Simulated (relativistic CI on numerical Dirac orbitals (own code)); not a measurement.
Electric-dipole transitions in Ds96+

Calculated at this level of theory: Dirac-Coulomb-Breit CI, orbitals from a KLI potential per configuration, model QED (radiative potential, 1s self-energy scaled to tabulated hydrogen-like ionisation energies), unscaled Slater integrals (own radial code, finite nucleus).

CI space (outside the closed core [Ne]): 3s²3p², 3s²3p3d, 3s3p³, 3s²3d², 3p⁴, 3s3p²3d, 3p²3d², 3s3p3d², 3p³3d, 3s²3d4s, 3s²3p4s, 3s²3d4p, 3s²3p4p, 3s3p3d4s, 3s²3p4d, 3p³4s, 3s²3p4f, 3s3p3d4p, 3s3p²4s, 3p³4p, 3p²3d4s, 3s3p²4p, 3s²4s², 3p²3d4p, 3s3p²4d, 3s²3p5s, 3s3p²4f, 3s²4s4p, 3s²3p5p, 3s²3p5d, 3s²4p², 3s²3p5f, 3s²3p5g, 3s3p4s², 3s3p4s4p, 3s²3p6s. Levels of other configurations are missing.

| λ vac (Å) | Lower | Upper | A (s⁻¹) | log gf | S velocity/length |
| --- | --- | --- | --- | --- | --- |
| 1.6737 | 3s²3p² ³P1 [2] | 3s²3p4d ³P°2 [257] | 4.90e+14 | 0.01 | 0.98 |
| 1.6756 | 3s3p³ ³P°2 [4] | 3s3p²4d ³D3 [288] | 6.01e+14 | 0.25 | 0.98 |
| 1.6784 | 3s²3p² ¹D2 [3] | 3s²3p4d ³F°3 [254] | 6.34e+14 | 0.27 | 0.99 |
| 1.7393 | 3s²3p3d ³F°2 [6] | 3s²3p4f ³G3 [268] | 1.28e+15 | 0.61 | 1.00 |
| 1.7418 | 3s3p²3d ³D1 [8] | 3s3p²4f ³F°2 [290] | 1.21e+15 | 0.44 | 0.98 |
| 1.7442 | 3s3p²3d ³D2 [9] | 3s3p²4f ³F°3 [292] | 1.33e+15 | 0.63 | 0.98 |
| 1.7617 | 3s²3p3d ³D°1 [7] | 3s²3p4f ³F2 [269] | 5.98e+14 | 0.14 | 0.99 |
| 1.8537 | 3s²3p3d ³P°2 [10] | 3s²3p4f ³D3 [282] | 1.24e+15 | 0.65 | 0.99 |
| 1.8541 | 3s²3p3d ³F°3 [11] | 3s²3p4f ³G4 [283] | 1.32e+15 | 0.79 | 1.00 |
| 1.8548 | 3s3p²3d ³D3 [12] | 3s3p²4f ³F°4 [304] | 1.33e+15 | 0.79 | 0.99 |
| 1.8595 | 3s3p²3d ³D2 [13] | 3s3p²4f ³F°3 [309] | 1.28e+15 | 0.67 | 0.98 |
| 2.1404 | 3s²3p² ¹D2 [3] | 3s²3p4s ³P°1 [122] | 3.62e+14 | -0.13 | 0.99 |
| 3.8840 | 3s²3p3d ³F°2 [6] | 3s²3d² ³F2 [42] | 9.99e+13 | 0.05 | 1.00 |
| 3.9206 | 3s3p³ ³P°2 [4] | 3s²3d² ³F2 [39] | 8.64e+13 | 0.00 | 1.00 |
| 3.9343 | 3s²3p3d ³P°2 [10] | 3s²3d² ³P1 [77] | 2.25e+14 | 0.19 | 0.99 |
| 3.9363 | 3s3p²3d ³D1 [8] | 3s3p3d² ³D°1 [56] | 1.99e+14 | 0.14 | 0.98 |
| 3.9379 | 3s²3p² ³P0 [1] | 3s²3p3d ³D°1 [7] | 2.72e+14 | 0.28 | 1.02 |
| 3.9379 | 3s²3p² ³P1 [2] | 3s3p³ ¹D°2 [25] | 7.31e+13 | -0.07 | 1.01 |
| 3.9393 | 3s3p²3d ³D2 [13] | 3s3p3d² ³D°1 [99] | 2.44e+14 | 0.23 | 0.95 |
| 3.9423 | 3s²3p² ³P1 [2] | 3s²3p3d ³P°1 [24] | 2.39e+14 | 0.22 | 1.01 |
| 3.9437 | 3s²3p3d ³P°2 [10] | 3s²3d² ³P2 [76] | 1.79e+14 | 0.32 | 1.00 |
| 3.9442 | 3s3p²3d ³D2 [9] | 3s3p3d² ³D°2 [58] | 2.32e+14 | 0.43 | 0.98 |
| 3.9478 | 3s²3p3d ³D°1 [7] | 3s²3d² ³P0 [44] | 4.53e+14 | 0.02 | 0.98 |
| 3.9511 | 3s3p³ ¹P°1 [5] | 3s3p²3d ³D1 [40] | 2.63e+14 | 0.27 | 1.01 |
| 3.9539 | 3s²3p² ¹D2 [3] | 3s3p³ ¹D°2 [25] | 2.28e+14 | 0.43 | 1.01 |
| 3.9555 | 3s²3p3d ³F°3 [11] | 3s²3d² ¹G4 [75] | 1.97e+14 | 0.62 | 1.01 |
| 3.9579 | 3s3p²3d ³G4 [30] | 3s3p3d² ³F°4 [153] | 1.53e+14 | 0.51 | 0.99 |
| 3.9598 | 3s3p²3d ³D3 [12] | 3s3p3d² ³F°4 [96] | 2.05e+14 | 0.64 | 0.99 |
| 3.9616 | 3s3p³ ³P°2 [4] | 3s3p²3d ³D2 [38] | 1.39e+14 | 0.22 | 1.02 |
| 3.9664 | 3s3p²3d ³D2 [13] | 3s3p3d² ³G°3 [98] | 1.56e+14 | 0.41 | 0.99 |
| 3.9678 | 3s3p²3d ³D2 [13] | 3s3p3d² ³D°2 [97] | 1.72e+14 | 0.31 | 0.98 |
| 3.9679 | 3s²3p3d ³F°3 [11] | 3s²3d² ³F3 [74] | 1.58e+14 | 0.42 | 1.01 |
| 3.9741 | 3s3p²3d ³D3 [12] | 3s3p3d² ³F°3 [95] | 1.45e+14 | 0.38 | 0.99 |
| 3.9883 | 3s²3p² ¹D2 [3] | 3s²3p3d ³F°3 [22] | 1.16e+14 | 0.29 | 1.02 |
| 3.9943 | 3s3p³ ³P°2 [4] | 3s3p²3d ¹F3 [34] | 7.90e+13 | 0.12 | 1.02 |
| 4.0031 | 3s²3p3d ³D°1 [7] | 3s²3d² ³F2 [42] | 3.09e+14 | 0.57 | 1.01 |
| 4.0166 | 3s²3p3d ³F°3 [11] | 3s3p²3d ³D2 [73] | 1.11e+14 | 0.13 | 1.00 |
| 4.0226 | 3s²3p² ¹D2 [3] | 3s3p³ ³P°1 [21] | 1.41e+14 | 0.01 | 1.00 |
| 4.0244 | 3s3p³ ¹D°2 [25] | 3s3p²3d ³F2 [139] | 2.52e+14 | 0.49 | 1.00 |
| 4.0250 | 3s²3p3d ³F°2 [6] | 3s3p²3d ³F3 [36] | 9.29e+13 | 0.20 | 1.01 |
| 4.0272 | 3s3p²3d ³D2 [9] | 3p³3d ³F°3 [53] | 1.41e+14 | 0.38 | 1.00 |
| 4.0315 | 3s²3p3d ³F°3 [22] | 3s3p²3d ³F3 [135] | 1.80e+14 | 0.49 | 1.00 |
| 4.0418 | 3s²3p3d ³F°2 [6] | 3s3p²3d ¹F3 [34] | 5.58e+13 | -0.02 | 1.00 |
| 4.0751 | 3s²3d² ³F2 [42] | 3s3p3d² ³G°3 [162] | 3.20e+14 | 0.75 | 1.03 |
| 4.0760 | 3s²3d² ¹G4 [75] | 3s3p3d² ¹H°5 [218] | 2.33e+14 | 0.81 | 1.04 |

Terms are leading LS components. Brackets give the number of a level in order of energy, since labels repeat. The list gives strong lines, with weight on those to low levels, among the lowest 400 of 1096 levels, so that lines to higher ones, which can be the strongest, are missing. Levels whose partners in the same complex of configurations lie outside the list can be far off, and so can their lines. Rates are taken at the computed energies, electric ones in the length gauge. A velocity-to-length ratio far from 1 marks an uncertain rate.

At this charge energies of transitions that change n are usually good to better than 1 %, and those within a shell (Δn = 0) to a few per cent.

LS names give the leading component of a level, which can be under half, so a name can repeat, a term be missing and a line seem to break the LS rules.

Time and hardware: the calculation behind this took 4.5 s (wall time) on one thread (processor not recorded).
